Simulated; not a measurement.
Basis-set extrapolation for C$_{2}$H$_{7}$AlBF (`C[CH]([AlH2])BF`) (PBE0-D4/def2-TZVP geometry, frozen core). Multiplicity 1, RHF reference.

|  | def2-TZVPP | def2-QZVPP |
| --- | --- | --- |
| HF | -445.988879 | -446.005420 |
| MP2 correlation | -0.780623 | -0.838988 |
| CCSD(T) correlation | -0.855648 | not run |

Energies in hartree. Use E(X) = E(∞) + A·exp(−7.88·√X) for Hartree–Fock and E(X) = E(∞) + B·X^(−2.97) for correlation, with X = 3 and 4, and add CCSD(T) minus MP2 of the smaller set to the MP2 limit.

Q: What is the CCSD(T) energy at the basis-set limit?

A: HF limit: -446.005420 + (-0.016541) × 0.13774 = -446.00770. MP2 limit: -0.838988 + (-0.058365) × 0.74074 = -0.88222. Higher-order term: -0.855648 − (-0.780623) = -0.07503. Total: -446.96495 hartree, 316.2 kJ/mol below CCSD(T)/def2-TZVPP.

Wall times of runs on this molecule (12 atoms): PBE0-D4/def2-TZVPP single point, 2.3 s; CCSD(T)/def2-TZVPP single point, 93 s. They ran on 4 threads of AMD EPYC 7R13. The hosts were shared, and the program was a development build.
